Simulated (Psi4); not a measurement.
cyclobutane (C4H8), singlet, geometry from GFN2-xTB.

Here is a job for Psi4.
```
memory 2 GB

molecule {
0 1
  C    -0.00613316    1.08295583    0.05853653
  C     0.00685792   -1.08220991    0.07093756
  C    -1.08294605   -0.00683358   -0.05863980
  C     1.08222129    0.00608767   -0.07083428
  H    -0.01505399    1.84231484   -0.72076860
  H    -0.00362364    1.57729882    1.02791527
  H     0.00710304   -1.85049784   -0.69961794
  H     0.01523239   -1.56535126    1.04591487
  H    -1.84243222   -0.00692746    0.72059245
  H    -1.57713057   -0.01535111   -1.02806518
  H     1.85038317    0.01511046    0.69979409
  H     1.56552182    0.00340356   -1.04576496
}

set basis def2-svp
set freeze_core true

energy('mp4')
print_variables()
```

Problem. What does this run give for the nuclear repulsion energy, total energy, MP2 correlation energy, number of basis functions?

Solution. 
The nuclear repulsion energy is 127.6179 Eh. The total energy comes out as -156.6184 Eh and the MP2 correlation energy is -0.5654 Eh. The number of basis functions is 96.

Problem. Roughly what does it cost on one core?

Solution. about 15 core-seconds (a rough figure).
